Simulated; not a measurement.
Reactions of C₃H₆OSSi (`C=C[SiH2]C(=O)S`).

Gas-phase electronic energies from the program, PBE0-D4/def2-TZVP geometries. CCSD(T)/CBS adds triple-zeta CCSD(T) − MP2 to the extrapolated MP2 energy (def2 sets, frozen cores). This one scheme is used for every species. Functionals use def2-TZVPP. One conformer a species, not always the lowest.

| reaction | r2SCAN-D4 (kJ/mol) | CCSD(T)/CBS(def2) (kJ/mol) |
| --- | --- | --- |
| `C=C[SiH2]C(=O)S` + acetic acid → `C=COC(C)=O` + `O=C([SiH3])S` | 63 | 71 |
| `C=C[SiH2]C(=O)S` + NH₃ → `NC(=O)S` + `C=C[SiH3]` | -21 | -11 |
| `C=C[SiH2]C(=O)S` + H–F → `C=CF` + `O=C([SiH3])S` | 64 | 82 |
| `C=C[SiH2]C(=O)S` + CH₃OH → `O=C(S)CO` + `C=C[SiH3]` | -9 | -6 |

Largest T1 diagnostic: 0.017, for `O=C([SiH3])S`.

Wall-clock times of runs on species here: PBE0-D4/def2-TZVP vibrational analysis (10 runs), 1.2 s to 3.3 min each. They ran on 2 to 4 threads of various AMD EPYC and Arm Neoverse processors (where recorded). Some shared hosts; development build.
